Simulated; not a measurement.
Reactions of `OC1(I)C[SiH2]1`.

Program: an electronic-structure code. Geometries: PBE0-D4/def2-TZVP. ΔE: electronic, gas phase. CCSD(T)/CBS is the MP2 limit (def2-TZVPP, def2-QZVPP) plus CCSD(T) − MP2 in def2-TZVPP, frozen cores. This one scheme is used for every species, atoms too. No spin–orbit coupling; open shells (•) take unrestricted orbitals. Spin–orbit coupling would lower the free atoms: a little for C, O, Si; strongly for I. def2 core potentials past Kr. Bonds to I are less sure, by a few kJ/mol each and by 10 to 20 or more in all where they break to atoms, as the def2 sets lack core-valence functions. Each species was taken in one conformer, which may not be the lowest.

Question: Order these by ΔE at CCSD(T)/CBS, lowest first. (An estimate is asked.)
A. `OC1(I)C[SiH2]1` + CH₄ → `CC1(O)C[SiH2]1` + HI
B. `OC1(I)C[SiH2]1` → 2 C• + 5 H• + I• + O• + Si•
C. `OC1(I)C[SiH2]1` + H₂ → `OC1C[SiH2]1` + HI
D. `OC1(I)C[SiH2]1` → `[SiH3][C@H]1O[C@@H]1I`
E. `OC1(I)C[SiH2]1` → `C=C[SiH](O)I`

Answer: E (-84.3 kcal/mol), C (-10.3 kcal/mol), A (+1.5 kcal/mol), D (+4.9 kcal/mol), B (+821.7 kcal/mol).

Largest T1 diagnostic: 0.012, for Si•.

Wall times of runs on species here (2 to 13 atoms): PBE0-D4/def2-TZVPP single point (8 runs), 0.05 to 3.8 s each; CCSD(T)/def2-TZVPP single point (8 runs), 0.1 s to 4.6 min each. They ran on 2 to 4 threads of various Arm Neoverse and Intel Xeon processors (where recorded). Some hosts were shared, and the program was a development build.
